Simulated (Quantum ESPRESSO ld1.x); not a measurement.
Species: Md48+. Configuration: [Kr] 4d10 4f7. All-electron calculation, Dirac Kohn-Sham, relativistic LDA (MacDonald-Vosko exchange, VWN5 correlation), spin-unpolarised, spherical densities, point nucleus; open shells fill j = l - 1/2 first. Program: ld1.x of Quantum ESPRESSO 7.5. Some entries of the table are withheld. Estimate them.

orbital  occ.  eigenvalue (hartree)  <1/r> (bohr^-1)  <r> (bohr)
1s1/2       2            -5407.9739            147.2     0.01184
2s1/2       2                   (1)            38.02     0.04878
2p1/2       2            -1076.7506            37.76     0.03898
2p3/2       4             -853.8168            25.33     0.05046
3s1/2       2             -345.2259            13.70      0.1272
3p1/2       2             -329.8300            13.55      0.1188
3p3/2       4             -276.6096            10.24      0.1389
3d3/2       4                   (2)              (3)      0.1190
3d5/2       6                   (4)              (5)      0.1248
4s1/2       2             -143.1525            6.114      0.2660
4p1/2       2             -136.1107            6.000      0.2618
4p3/2       4             -120.0854            4.866      0.2953
4d3/2       4             -109.4615            4.730      0.2844
4d5/2       6             -106.4644            4.522      0.2934
4f5/2       6              -93.0578            4.332         (6)
4f7/2       1              -92.1436            4.255         (7)

Answer. 
(1) 2s1/2 eigenvalue (hartree): -1111.3077
(2) 3d3/2 eigenvalue (hartree): -253.7481
(3) 3d3/2 <1/r> (bohr^-1): 10.14
(4) 3d5/2 eigenvalue (hartree): -243.5191
(5) 3d5/2 <1/r> (bohr^-1): 9.545
(6) 4f5/2 <r> (bohr): 0.2674
(7) 4f7/2 <r> (bohr): 0.2714

Time and hardware: the run behind this took 0.69 s of wall time on one thread of Intel Xeon at 2.6 GHz. The host was shared, so the time is rough.
